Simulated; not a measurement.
CH$_{7}$BOS, closed shell: at the start structure of a reaction step.

The input file, in.yaml:

```yaml
crystal:
  periodic: [false, false, false]
  atoms:
    - {symbol: B, position_ang: [-1.217039, -0.258984, -0.407904]}
    - {symbol: O, position_ang: [-0.571648, -0.548397, 0.738966]}
    - {symbol: C, position_ang: [0.625320, -1.292605, 0.744644]}
    - {symbol: H, position_ang: [-2.232397, 0.367702, -0.312101]}
    - {symbol: H, position_ang: [-0.836319, -0.719057, -1.451629]}
    - {symbol: H, position_ang: [1.391807, 1.966017, -0.786691]}
    - {symbol: S, position_ang: [0.133777, 2.352587, -1.048528]}
    - {symbol: H, position_ang: [1.444292, -0.656843, 1.092382]}
    - {symbol: H, position_ang: [0.520254, -2.130214, 1.437367]}
    - {symbol: H, position_ang: [0.863189, -1.673242, -0.253205]}
    - {symbol: H, position_ang: [-0.121236, 2.593036, 0.246599]}
basis:
  gaussian: {orbitals: def2-TZVPP}
correlation: {method: ccsd_t}
```

Launched with

```bash
dft run in.yaml --threads 4 --pin off --events-out ev --progress --plain --max-ram 9574MiB
```

The run's output:

```
Functional definition: HF
  name "HF"
  cite "Fock, Z. Phys. 61, 126 (1930) doi:10.1007/BF01340294"
  parent pbe
  exchange = exact_x
  correlation = 0
1350 factors; integrals over basis functions are off by at most 1.1e-3 eV
mean field evaluation 1: about -14666.9834 eV, gradient 3.2e1 eV
mean field evaluation 2: about -14667.1835 eV, gradient 3.2e1 eV
mean field evaluation 4: about -14669.9030 eV, gradient 4.4e0 eV
mean field evaluation 8: about -14669.9675 eV, gradient 2.5e-1 eV
mean field evaluation 16: about -14666.9837 eV, gradient 3.2e1 eV
mean field -14669.96788394 eV, -539.1113760734 hartree, gradient 1.9e-6 eV, S^2 0.000000; 0 other end points of the search recorded, 0 dependent functions left out
8 core orbitals not correlated: weight in the atoms' cores, before any rotation towards them, 1.000 or more for the frozen orbitals, at most 0.000 for the correlated occupied ones
reference -14669.96788394 eV, -539.1113760734 hartree; 13, 13 occupied and 212, 212 virtual orbitals, 1350 factors
second order -19.47093315 eV of doubles, -0.00000000 eV of singles
cycle   1  -20.27693058 eV  change   -8.1e-1 eV  update   9.7e-2
cycle   2  -20.79751523 eV  change   -5.2e-1 eV  update   2.9e-2
cycle   3  -20.90844188 eV  change   -1.1e-1 eV  update   1.6e-2
cycle   4  -20.89850052 eV  change    9.9e-3 eV  update   4.3e-3
cycle   5  -20.89836079 eV  change    1.4e-4 eV  update   2.1e-3
cycle   6  -20.89852545 eV  change   -1.6e-4 eV  update   6.4e-4
cycle   7  -20.89828527 eV  change    2.4e-4 eV  update   2.1e-4
cycle   8  -20.89834388 eV  change   -5.9e-5 eV  update   6.1e-5
cycle   9  -20.89836325 eV  change   -1.9e-5 eV  update   1.9e-5
perturbative correction -0.76531660 eV, -0.0281248664 hartree
Total energy: -14691.63156379 eV, -539.9075016237 hartree
```

The run took 110 s on 4 CPU threads of an Arm Neoverse V1 (shared host), with 4.1 GiB of host memory at its peak.
